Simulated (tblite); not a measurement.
Task: Write Cartesian coordinates for `C=C[C@H](O[SiH2]C#N)C(C)=O` as optimised with GFN2-xTB.

Result: 
```xyz
19
C6H9NO2Si angstrom
C     -1.6491    2.2369   -0.6452
C     -0.7121    1.3364   -0.8722
C      0.0896    0.6429    0.2014
O      1.4315    0.6329   -0.1298
Si     2.3813   -0.5590   -0.7050
C      2.7722   -1.8709    0.5728
N      3.0167   -2.6495    1.3765
C     -0.4569   -0.7790    0.3203
C     -1.7753   -0.9271    1.0107
O      0.1718   -1.6951   -0.1422
H     -1.9122    2.5504    0.3520
H     -2.1885    2.7037   -1.4512
H     -0.4387    1.0399   -1.8747
H     -0.0330    1.1612    1.1623
H      3.5842    0.2640   -0.8159
H      1.9834   -1.1978   -1.9535
H     -2.1799   -1.9208    0.8369
H     -1.6227   -0.7934    2.0810
H     -2.4721   -0.1663    0.6684
```

Orientation and origin are arbitrary. Atoms count from 1 in this order. Si5 and O10 aren't drawn bonded (4 bonds apart) but lie 2.55 Å from each other; Cordero's covalent radii sum to 1.77 Å. The C–C distances run from 1.319 Å (C1=C2, drawn double) to 1.528 Å (C3–C8, drawn single), a spread of 0.209 Å. Si5 (oxygen-bound silicon) has angles from 95.4° to 117.6°. The C–O distances run from 1.204 Å (C8=O10, drawn double) to 1.382 Å (C3–O4, drawn single), a spread of 0.178 Å.

Bonds between heavy atoms (Å): C1=C2 1.319, C2–C3 1.509, C3–O4 1.382, O4–Si5 1.629, Si5–C6 1.873, C6≡N7 1.145, C3–C8 1.528, C8–C9 1.496, C8=O10 1.204.

Computed geometry: GFN2-xTB, gas phase.

Point group: C1 (no symmetry element, even within 0.4 Å). Its GFN2-xTB frequencies are all real (lowest 34 cm⁻¹). One conformer, not necessarily the lowest (C1–C2–C3–O4 -134°, C2–C3–O4–Si5 -104°, C3–O4–Si5–C6 -72°, C2–C3–C8–C9 -75°). 3 starts were optimised and ended at 0.00, 4.27 and 4.61 kcal/mol (GFN2-xTB); the lowest of these is shown.

Wall-clock times with 19 atoms in the input: GFN2-xTB harmonic vibrations run, 1.5 s; GFN2-xTB geometry optimisation, 2.4 s. They ran on one thread of Arm Neoverse N1. The times give a sense of scale, and aren't a controlled comparison. The hosts were shared, so the times are rough.
